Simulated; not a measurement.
`CC[O][InH2]` + HBr → `[Br][InH2]` + `CCO` at 600 K and 1 bar (ligand exchange at the In–O bond).

Isolated molecules relaxed with PBE0-D4/def2-TZVP; ΔE leaves out vibrations. CCSD(T)/CBS adds triple-zeta CCSD(T) − MP2 to the extrapolated MP2 energy (def2 sets, frozen cores). Elements past krypton have def2 core potentials. For Br, In outer-core shells are correlated without core-valence functions, which leaves a few kJ/mol of doubt a bond. Scalar relativity is left out up to krypton. One conformer a species, not always the lowest.

```json
{"species": "`CC[O][InH2]`", "CCSD(T)/CBS energy (Eh)": "-345.28422", "H − E (kJ/mol)": "273.4", "S (J/(mol·K))": "440.3"}
{"species": "HBr", "CCSD(T)/CBS energy (Eh)": "-2573.91920", "H − E (kJ/mol)": "33.5", "S (J/(mol·K))": "219.1"}
{"species": "`[Br][InH2]`", "CCSD(T)/CBS energy (Eh)": "-2764.36342", "H − E (kJ/mol)": "64.8", "S (J/(mol·K))": "330.8"}
{"species": "`CCO`", "CCSD(T)/CBS energy (Eh)": "-154.88256", "H − E (kJ/mol)": "250.6", "S (J/(mol·K))": "328.9"}
```

H − E and S are ideal-gas, rigid-rotor, harmonic terms from PBE0-D4/def2-TZVP, for one conformer and one mirror image of each species. 1 Eh = 2625.50 kJ/mol, R = 8.31446 J/(mol·K).

By hand: ΔE, ΔH, ΔS and ΔG.

ΔE = (-2764.36342) + (-154.88256) − (-345.28422) − (-2573.91920) = -0.04256 Eh = -111.7 kJ/mol. Δ(H − E) = 64.8 + 250.6 − 273.4 − 33.5 = 8.5, so ΔH = -103.2 kJ/mol. ΔS = 330.8 + 328.9 − 440.3 − 219.1 = 0.3 J/(mol·K). ΔG = -103.2 − 600 × (0.3)/1000 = -103.4 kJ/mol.

By hand: the equilibrium constant, and the temperature at which ΔG would vanish if ΔH and ΔS stayed fixed.

log₁₀ K = −ΔG/(RT ln 10) = 9.0. ΔH and −TΔS have one sign here, so there is no such temperature. One of them is within its doubt of zero, so this could turn.

The number of gas molecules stays the same, so ΔS is small and ΔH decides. A doubt of 5 kJ/mol in ΔE shifts log₁₀ K by 0.4 here. Other conformers and mirror images would add mixing entropy, several J/(mol·K) or more a flexible species. Modes under 60 cm⁻¹, often nearly free rotors, make the harmonic entropy too high. These are equilibria of isolated gas molecules and say nothing of rates. Largest T1 diagnostic: 0.016 (customary marks: 0.02 for closed shells, 0.045 for open ones).

Wall-clock times of runs on species here (2 to 11 atoms): PBE0-D4/def2-TZVP relaxation (4 runs), 2.5 to 29 s each; PBE0-D4/def2-TZVP vibrational analysis (4 runs), 3.5 s to 5.3 min each. They ran on 2 to 4 threads of AMD EPYC 7R13 or Intel Xeon Platinum 8259CL (where recorded). Some hosts were shared, so the times are rough. The program was a development build.
